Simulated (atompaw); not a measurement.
promethium (Pm): PAW (atompaw) pseudisation with PBEsol, scalar-relativistic reference atom.

atompaw 4.2.0.5 input, output lines left out:

```
Pm 61
GGA-PBESOL scalarrelativistic loggrid 2001 logderivrange -5 5 251
6 6 5 4 0 0
6 0 1
6 1 1
5 2 1
4 3 4
0 0 0
c
c
c
c
v
v
c
c
c
v
v
c
c
v
c
2
3.00 2.20 2.15 1.60
n
n
y
2
n
custom polynom gramschmidtortho besselshape
3 0 troulliermartins
2.05
3.00
2.35
3.00
3.00
3.00
```

(1) Is a potential produced?

Answers

(1) No. atompaw 4.2.0.5 stopped with "atompaw: The overlap operator has at least one negative eigenvalue!": the overlap operator built from these waves and projectors is not positive definite.

The atompaw run behind this lasted 12 s of wall time on one thread (processor not recorded).
